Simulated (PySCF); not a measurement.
CH₄ClGa. Atoms are numbered in the order given.

```xyz
7

Ga    -0.2657    -0.4590    -0.1695
H     -1.3712    -0.9643    -1.1561
Cl     0.0604     1.6957    -0.2389
C      0.8748    -1.4514     1.0863
H      1.1276    -0.8239     1.9534
H      1.8141    -1.7202     0.5743
H      0.3913    -2.3796     1.4260
```
Charge 0, spin multiplicity 1.

Coordinates come from a B3LYP-D3(BJ)/def2-SVP optimisation.

Calculation: PBE/def2-TZVPD in PySCF.

Mulliken values depend strongly on the basis, most of all with diffuse functions as here. ESP charges are fitted to the potential on shells at 1.4 to 2.0 van der Waals radii. Atomic charges (e):

```csv
atom,Mulliken,IAO,ESP fit,meta-Löwdin
Ga1,0.46,0.67,0.66,0.51
H2,-0.10,-0.13,-0.18,-0.06
Cl3,-0.31,-0.32,-0.33,-0.31
C4,-0.71,-0.74,-0.59,-0.56
H5,0.22,0.17,0.15,0.14
H6,0.19,0.17,0.15,0.14
H7,0.25,0.17,0.15,0.14
```
